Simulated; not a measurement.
Reactions of BH8NSSi2 (`NB(S)[SiH2][SiH3]`).

Program: an electronic-structure code. Geometries: PBE0-D4/def2-TZVP. ΔE: electronic, gas phase. CBS: MP2 limit from def2 TZ/QZ plus the TZ coupled-cluster correction, frozen cores. This one scheme is used for every species. DFT in def2-TZVPP. def2 core potentials past Kr. For Ge, Y outer-core shells are correlated without core-valence functions, which leaves a few kJ/mol of doubt a bond. Scalar relativity is left out up to krypton. One conformer a species, not always the lowest.

| reaction | ωB97X-V (kcal/mol) | CCSD(T)/CBS(def2) (kcal/mol) |
| --- | --- | --- |
| `NB(S)[SiH2][SiH3]` + `[F][GeH3]` → `NB(F)S` + `[SiH3][SiH2][GeH3]` | -24.2 | -25.1 |
| `NB(S)[SiH2][SiH3]` + `CO[SiH3]` → `NB[SiH2][SiH3]` + `CO[SiH2]S` | 0.1 | 0.1 |
| `NB(S)[SiH2][SiH3]` + `[F][Y]([F])[F]` → `FB(S)[SiH2][SiH3]` + `[NH2][Y]([F])[F]` | 28.3 | 28.0 |
| `NB(S)[SiH2][SiH3]` + `N[SiH](F)S` → `N[SiH](F)[SiH2][SiH3]` + `NB(S)S` | 1.5 | 2.1 |
| `NB(S)[SiH2][SiH3]` + `[SiH3]BCl` → `NB(S)Cl` + `[SiH3]B[SiH2][SiH3]` | 3.1 | 3.1 |
| `NB(S)[SiH2][SiH3]` + `COBCl` → `CB(N)S` + `[SiH3][SiH2]OBCl` | -42.2 | -43.6 |
| `NB(S)[SiH2][SiH3]` + `NCF` → `FCN[SiH2][SiH3]` + `NBS` | -11.3 | -11.0 |
| `NB(S)[SiH2][SiH3]` + `O[SiH2]F` → `F[SiH2]O[SiH2][SiH3]` + `NBS` | -25.5 | -25.3 |
| `NB(S)[SiH2][SiH3]` + H₂S → `NB(S)S` + `[SiH3][SiH3]` | -15.0 | -14.7 |
| `NB(S)[SiH2][SiH3]` + `SBCl` → `[SiH3][SiH2]BCl` + `NB(S)S` | 8.2 | 8.2 |

Largest T1 diagnostic: 0.015, for `[SiH3]B[SiH2][SiH3]`.

Wall-clock times of runs on species here (3 to 13 atoms): PBE0-D4/def2-TZVPP single point (28 runs), 0.25 to 6.5 s each on 2 to 4 threads; PBE0-D4/def2-TZVP vibrational analysis (20 runs), 2.9 s to 3.2 min each on 2 to 4 threads, plus one NVIDIA H100 GPU for one of the runs. They ran on various AMD EPYC, Arm Neoverse and Intel Xeon processors (where recorded). Some hosts and some GPUs were shared, and the program was a development build.
